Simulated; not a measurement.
Values are calculated unless marked as measured or tabulated.
The strontium ion Sr4+, configuration [Ar] 3d10 4s2 4p4. Level of theory: scalar-relativistic Kohn-Sham, PBEsol, spin-polarised, spherical densities, point nucleus; open shells are filled with parallel spins first (spin-orbit coupling, left out, can overturn this in heavy ions) (a radial shooting solver on a logarithmic mesh with Libxc functionals).

Normalised radial functions P(r) = r R(r), r in bohr:

| r | 4s down | 4p up | 4p down |
|---|---|---|---|
| 0.001952 | 0.0490 | 0.0011 | 0.0011 |
| 0.002218 | 0.0548 | 0.0014 | 0.0014 |
| 0.002521 | 0.0612 | 0.0018 | 0.0018 |
| 0.002865 | 0.0683 | 0.0022 | 0.0022 |
| 0.003283 | 0.0765 | 0.0028 | 0.0028 |
| 0.003731 | 0.0850 | 0.0036 | 0.0036 |
| 0.00424 | 0.0941 | 0.0045 | 0.0045 |
| 0.004819 | 0.1039 | 0.0057 | 0.0057 |
| 0.005477 | 0.1144 | 0.0072 | 0.0072 |
| 0.006275 | 0.1261 | 0.0092 | 0.0092 |
| 0.007132 | 0.1375 | 0.0116 | 0.0116 |
| 0.008106 | 0.1492 | 0.0145 | 0.0145 |
| 0.009213 | 0.1608 | 0.0182 | 0.0182 |
| 0.01056 | 0.1728 | 0.0231 | 0.0231 |
| 0.012 | 0.1832 | 0.0288 | 0.0287 |
| 0.01363 | 0.1921 | 0.0358 | 0.0357 |
| 0.0155 | 0.1989 | 0.0442 | 0.0442 |
| 0.01761 | 0.2028 | 0.0545 | 0.0545 |
| 0.02018 | 0.2027 | 0.0677 | 0.0676 |
| 0.02293 | 0.1973 | 0.0824 | 0.0823 |
| 0.02607 | 0.1859 | 0.0996 | 0.0995 |
| 0.02963 | 0.1671 | 0.1195 | 0.1193 |
| 0.03394 | 0.1381 | 0.1434 | 0.1432 |
| 0.03858 | 0.1015 | 0.1683 | 0.1681 |
| 0.04384 | 0.0556 | 0.1951 | 0.1948 |
| 0.04983 | 0.0010 | 0.2226 | 0.2224 |
| 0.05664 | -0.0610 | 0.2496 | 0.2493 |
| 0.06489 | -0.1318 | 0.2754 | 0.2751 |
| 0.07375 | -0.1987 | 0.2941 | 0.2938 |
| 0.08382 | -0.2602 | 0.3041 | 0.3038 |
| 0.09526 | -0.3092 | 0.3018 | 0.3014 |
| 0.1091 | -0.3388 | 0.2815 | 0.2811 |
| 0.124 | -0.3375 | 0.2422 | 0.2418 |
| 0.141 | -0.3013 | 0.1809 | 0.1806 |
| 0.1602 | -0.2270 | 0.0976 | 0.0973 |
| 0.1821 | -0.1158 | -0.0051 | -0.0054 |
| 0.2086 | 0.0345 | -0.1287 | -0.1289 |
| 0.2371 | 0.1912 | -0.2482 | -0.2481 |
| 0.2695 | 0.3424 | -0.3572 | -0.3569 |
| 0.3063 | 0.4639 | -0.4403 | -0.4398 |
| 0.3509 | 0.5338 | -0.4834 | -0.4824 |
| 0.3989 | 0.5239 | -0.4682 | -0.4668 |
| 0.4533 | 0.4306 | -0.3921 | -0.3902 |
| 0.5152 | 0.2571 | -0.2558 | -0.2534 |
| 0.5856 | 0.0200 | -0.0684 | -0.0655 |
| 0.6709 | -0.2702 | 0.1677 | 0.1709 |
| 0.7625 | -0.5417 | 0.4006 | 0.4035 |
| 0.8667 | -0.7743 | 0.6177 | 0.6192 |
| 0.985 | -0.9377 | 0.7944 | 0.7932 |
| 1.128 | -1.0146 | 0.9147 | 0.9106 |
| 1.283 | -0.9922 | 0.9511 | 0.9454 |
| 1.458 | -0.8902 | 0.9118 | 0.9065 |
| 1.657 | -0.7339 | 0.8079 | 0.8050 |
| 1.883 | -0.5545 | 0.6605 | 0.6615 |
| 2.157 | -0.3724 | 0.4860 | 0.4915 |
| 2.452 | -0.2315 | 0.3322 | 0.3403 |
| 2.787 | -0.1294 | 0.2065 | 0.2148 |
| 3.167 | -0.0642 | 0.1155 | 0.1222 |
| 3.629 | -0.0263 | 0.0546 | 0.0589 |
| 4.124 | -0.0097 | 0.0234 | 0.0258 |
| 4.687 | -0.0030 | 0.0086 | 0.0098 |

4s down: eigenvalue -82.743 eV, 3 radial nodes at r = 0.0499, 0.203, 0.591 bohr, <r> = 1.30 bohr, 90 % of the charge inside 1.88 bohr. 4p up: eigenvalue -65.684 eV, 2 radial nodes at r = 0.181, 0.610 bohr, <r> = 1.44 bohr, 90 % of the charge inside 2.10 bohr. 4p down: eigenvalue -63.242 eV, 2 radial nodes at r = 0.181, 0.609 bohr, <r> = 1.45 bohr, 90 % of the charge inside 2.12 bohr.

Run time: the calculation behind this took 0.23 s on one thread (processor not recorded).
